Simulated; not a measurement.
Ra40+, 48 electrons, occupied as [Kr] 4d10 4f2 (the NIST ground configuration).

All-electron calculation, non-relativistic Kohn-Sham, TPSS, spin-polarised, spherical densities, point nucleus; open shells are filled with parallel spins first (spin-orbit coupling, left out, can overturn this in heavy ions); meta-GGA in the generalised Kohn-Sham scheme; relativity is left out, which matters for an element this heavy. Program: a radial shooting solver on a logarithmic mesh with Libxc functionals.

Energy parts (hartree):
part                       energy
total                 -22152.8627
kinetic                22149.9839
electron-nucleus      -49509.3375
Hartree                 5543.8402
exchange-correlation    -337.3493

Orbitals (lengths in bohr, moments of r in powers of bohr; r(max) is where P^2 peaks):
| orbital | occ. | eigenvalue (hartree) | <r^4> | <r^2> | r(max) |
|---|---|---|---|---|---|
| 1s down | 1 | -3427.163 | 3.920e-07 | 0.0003945 | 0.01141 |
| 1s up | 1 | -3427.162 | 3.920e-07 | 0.0003945 | 0.01141 |
| 2s up | 1 | -638.2680 | 0.00006187 | 0.006083 | 0.06181 |
| 2s down | 1 | -638.2634 | 0.00006187 | 0.006083 | 0.06181 |
| 2p up | 3 | -618.3080 | 0.00003850 | 0.004475 | 0.04788 |
| 2p down | 3 | -618.3051 | 0.00003850 | 0.004475 | 0.04788 |
| 3s up | 1 | -202.5049 | 0.001945 | 0.03634 | 0.1670 |
| 3s down | 1 | -202.3595 | 0.001943 | 0.03631 | 0.1670 |
| 3p up | 3 | -193.0490 | 0.001693 | 0.03322 | 0.1567 |
| 3p down | 3 | -192.9165 | 0.001690 | 0.03319 | 0.1566 |
| 3d up | 5 | -175.5335 | 0.001087 | 0.02524 | 0.1226 |
| 3d down | 5 | -175.4359 | 0.001085 | 0.02521 | 0.1225 |
| 4s up | 1 | -87.69385 | 0.02988 | 0.1469 | 0.3533 |
| 4s down | 1 | -87.55202 | 0.02996 | 0.1471 | 0.3533 |
| 4p up | 3 | -83.36754 | 0.02975 | 0.1453 | 0.3488 |
| 4p down | 3 | -83.22014 | 0.02984 | 0.1456 | 0.3489 |
| 4d up | 5 | -75.52867 | 0.02818 | 0.1386 | 0.3331 |
| 4d down | 5 | -75.36556 | 0.02831 | 0.1389 | 0.3333 |
| 4f up | 2 | -65.48107 | 0.02157 | 0.1167 | 0.2744 |
| 4f down | 0 | -65.27660 | 0.02173 | 0.1171 | 0.2747 |
| 5s up | 0 | -48.47633 | 0.2659 | 0.4469 | 0.6460 |
| 5s down | 0 | -48.41525 | 0.2668 | 0.4478 | 0.6466 |
| 5p up | 0 | -46.43319 | 0.2787 | 0.4559 | 0.6513 |
| 5p down | 0 | -46.37177 | 0.2798 | 0.4568 | 0.6519 |

The highest occupied level is 4f up at -1781.8 eV. For comparison, the ionisation energy in NIST's Atomic Spectra Database is 1820 eV (theoretical). In exact Kohn-Sham theory the highest level is minus the ionisation energy, but local and semilocal functionals leave it too shallow, through self-interaction and a potential that decays too fast; potentials with the right tail come closer. Virial ratio -V/T = 2.00013. Spin moment in Bohr magnetons: 2.

The run behind this took 0.17 s of wall time on one thread (processor not recorded).
